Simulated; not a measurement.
The numbers below are computed, except where a source is named.
The actinium ion Ac2+ inside a hard spherical wall (all orbitals vanish at R), configuration held at [Rn] 7s1 and not refilled when levels cross. Code: a radial shooting solver on a logarithmic mesh with Libxc functionals. Model: scalar-relativistic Kohn-Sham, LDA (Slater exchange, VWN5 correlation), spin-polarised, spherical densities, finite nucleus; open shells are filled with parallel spins first (spin-orbit coupling, left out, can overturn this in heavy ions); Fermi nuclear charge, rms radius 5.6697 fm. Eigenvalues in eV for spin up, with the zero of energy where the potential of the charges vanishes at infinity; a dash marks a level that is unbound or too diffuse for the functional's potential to be trusted. A positive occupied level is held by the wall or, in an anion where self-interaction has pushed it up, behind a barrier. The pressure on the wall is -dE/dV.

R (bohr)  E (hartree)  kinetic (hartree)    e(5d)    e(6s)    e(6p)    e(7s)  e(6d, empty)  e(7p, empty)  pressure (GPa)
free      -25677.8603          29765.819  -94.453  -54.857  -34.098  -15.245       -14.759       -10.634               0
20        -25677.8603          29765.819  -94.453  -54.857  -34.098  -15.245       -14.759       -10.634        < 0.0001
15        -25677.8603          29765.819  -94.453  -54.857  -34.098  -15.245       -14.759       -10.634        < 0.0001
12        -25677.8603          29765.819  -94.452  -54.857  -34.098  -15.245       -14.758       -10.631        < 0.0001
6         -25677.8279          29766.068  -93.856  -54.313  -33.601  -14.083       -14.125        -7.805            2.84
2.5       -25669.8830          29800.774  -66.609  -27.725   -0.114   92.736        39.703        128.21            6170
2         -25653.6591          29861.888  -38.976   13.929   54.460   229.33        114.03        283.41           33900
1.5       -25587.3234          30083.858   40.023   171.10   244.88   623.89        339.39        713.14          274000

Run times: 8 timed runs behind this needed 0.29 to 0.35 s of wall time each (median 0.33 s), on one thread (processor not recorded).
